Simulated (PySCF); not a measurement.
Gas-phase equilibrium of 1 mol NF3, 73 mol H2O at 1000 K and 1.00 bar, among 26 species (NH, O2, F2, N2, O, NO, F, HO2, HOF, H2O, H, FO, H2O2, O3, HF, H2, N2H2, NH2OH, N, N2O, NH3, F2O, NO2, NF3, NH2, OH). Only gases are allowed; each row takes one source of thermochemistry for all species, and Cantera finds the minimum.

Method: PySCF energies (xtb for GFN2) plus ideal-gas RRHO corrections (1 bar). The comparison is the NASA 1993 polynomial table, which mixes measured and estimated data. † marks an energy on the PBE0/def2-TZVP geometry and frequencies; other levels use their own. 6-31G* has spherical d functions here. Open shells (unrestricted) among the columns below: O2 (multiplicity 3), O (multiplicity 3, electronic degeneracy 9), NO2 (multiplicity 2), OH (multiplicity 2, electronic degeneracy 4); the rest are closed-shell singlets. GFN2 has no spin-polarisation term. Spin-orbit splitting is ignored; it lowers the true energy and changes the entropy of O, OH. The harmonic model lacks anharmonicity and excited electronic states, which grow with temperature; levels with a mode under 35 cm⁻¹ are left out. The table's entry may be an old estimate for OH (not checked at source).

Molecules larger than those listed are left out. Also missing: (HF)n, which can matter at low temperature or high pressure. Table species left out: FO2, HNO, HNO2, HNO3, H2F2, H3F3, H4F4, NF, NF2, NO3, N2H4.

Mole fractions:

```tsv
thermochemistry	x H2O	x HF	x O	x O2	x NO2	x N2	x OH
table	0.94	0.040	1.6e-11	0.0099	7.3e-9	0.0066	1.6e-7
GFN2-xTB	0.95	0.040	<1e-12	4.5e-10	0.0087	4.6e-12	4.9e-12
HF/6-31G*	0.93	0.039	0.016	0.00014	<1e-12	0.0065	0.0062
PBE/def2-SVP	0.94	0.040	<1e-12	0.0099	8.6e-6	0.0066	1.5e-8
PBE/def2-TZVP†	0.94	0.040	<1e-12	0.0099	2.3e-6	0.0066	3.6e-8
PBE0/def2-TZVP	0.94	0.040	6.4e-12	0.0099	5.5e-8	0.0066	2.8e-7
r2SCAN/def2-TZVP†	0.94	0.040	1.7e-12	0.0099	1.5e-7	0.0066	3.0e-7
```
The most sensitive of these is O: it spans a factor of 10^10.2 over these rows; at this temperature one factor of ten is RT ln 10 = 19 kJ/mol.
